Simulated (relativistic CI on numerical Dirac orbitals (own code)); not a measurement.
Computed by Dirac-Coulomb-Breit CI, separate exchange-only KLI orbitals for each configuration, QED by a radiative potential, unscaled Slater integrals (own radial code, finite nucleus).

The strongest absorption lines from the ground level of an ion, among the configurations computed and to levels below about 5280 eV (vacuum wavelength in nm, gf): 0.29143 (0.4), 0.34366 (1.3), 0.34879 (0.087), 0.36978 (5.4), 0.38503 (3.1), 0.41394 (0.4), 0.45263 (0.27), 0.46923 (0.18).

Which ion is it?
A. Fr⁵⁹⁺
B. Pb⁵⁴⁺
C. Fr⁵⁷⁺
D. Bk⁶⁹⁺

A. Fr⁵⁹⁺ has 28 electrons and the ground level 3s²3p⁶3d¹⁰ ¹S0; the strongest line goes to 3s²3p⁶3d⁹4f ¹P°1. The pattern of lines fixes the number of electrons, and along that sequence the line energies rise steadily with the charge (about as its square where n changes within one kind of shell, about linearly where n is kept but much faster in heavy ions where fine structure, which grows about as Z⁴, sets the gap, and irregularly where shells cross), which fixes Z. Configurations outside the model, such as inner-shell arrays, can give stronger lines. At this charge energies of transitions that change n are usually good to better than 1 %, and those within a shell (Δn = 0) to a few per cent.

LS names give the leading component of a level, which can be under half, so a name can repeat, a term be missing and a line seem to break the LS rules.

Time and hardware: the calculation behind this needed 0.98 s (wall time) on one thread (processor not recorded).
